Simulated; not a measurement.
An input meant for Nb₃O₁₄H₁₃, a hydroxylated oxide cluster (charge 0, singlet; scaled by 1.12).

```yaml
crystal:
  periodic: [false, false, false]
  atoms:
    - {symbol: Nb, position_ang: [-1.296104, -1.936697, 1.395053]}
    - {symbol: Nb, position_ang: [-0.677407, 1.167991, -1.803007]}
    - {symbol: Nb, position_ang: [1.885613, 1.290293, 0.799089]}
    - {symbol: O, position_ang: [-1.270957, -0.933305, -0.894643]}
    - {symbol: O, position_ang: [-0.392668, 0.139954, -3.685547]}
    - {symbol: O, position_ang: [1.548707, 0.214832, -1.371357]}
    - {symbol: O, position_ang: [-2.678932, 1.744683, -2.036701]}
    - {symbol: O, position_ang: [-1.972983, 0.001927, 1.914595]}
    - {symbol: O, position_ang: [0.871427, -0.797244, 1.462553]}
    - {symbol: O, position_ang: [-3.228065, -2.714039, 0.908104]}
    - {symbol: O, position_ang: [0.408514, 2.944017, -2.497082]}
    - {symbol: O, position_ang: [1.912679, 1.932543, 2.805246]}
    - {symbol: O, position_ang: [2.463817, 2.977823, -0.298352]}
    - {symbol: O, position_ang: [-0.237018, 1.708475, 0.218750]}
    - {symbol: O, position_ang: [3.725599, 0.170389, 0.781529]}
    - {symbol: O, position_ang: [-1.068226, -2.638312, 3.394131]}
    - {symbol: O, position_ang: [-0.159662, -3.486906, 0.456836]}
    - {symbol: H, position_ang: [-1.665341, -1.630282, -1.626227]}
    - {symbol: H, position_ang: [0.541546, -0.330182, -3.963648]}
    - {symbol: H, position_ang: [1.367154, -0.834169, -1.159422]}
    - {symbol: H, position_ang: [-3.749396, 1.717220, -1.934862]}
    - {symbol: H, position_ang: [-1.527132, 0.914514, 1.485015]}
    - {symbol: H, position_ang: [1.659162, -1.500247, 1.717086]}
    - {symbol: H, position_ang: [-4.152910, -2.162753, 1.009046]}
    - {symbol: H, position_ang: [0.669883, 3.062356, -3.541214]}
    - {symbol: H, position_ang: [1.703441, 1.582747, 3.804016]}
    - {symbol: H, position_ang: [1.877516, 3.284373, -1.190487]}
    - {symbol: H, position_ang: [4.193550, -0.133532, -0.146148]}
    - {symbol: H, position_ang: [-1.348770, -2.099913, 4.288922]}
    - {symbol: H, position_ang: [0.596948, -3.656566, -0.291300]}
basis:
  gaussian: {orbitals: def2-TZVP, fitting: {mean_field: def2-universal-jkfit}}
hamiltonian: {xc: {name: HF}}
correlation: {method: mp2, frozen_orbitals: {Nb: 9}}
scf: {lower_state_search: off}
output: {forces: true}
```

```sh
$ dft run in.yaml --threads 2 --pin off --events-out ev --progress --plain --max-ram 32768MiB --backend cuda --devices 0, --max-vram 18GiB
```

It prints (some lines left out):

```
Functional definition: HF
Error: "frozen_orbitals" has no count for O
```

In this input frozen orbitals are typed for one element alone, and the program wants a count for each (the count typed has to fit that element's core, too). The input was rejected before any iteration.

The run behind this (30 atoms in its input) lasted 15 s of wall time on one NVIDIA H100 GPU, with 2 threads of AMD EPYC 7R13. The host and GPU were shared with other jobs. The program was a development build.
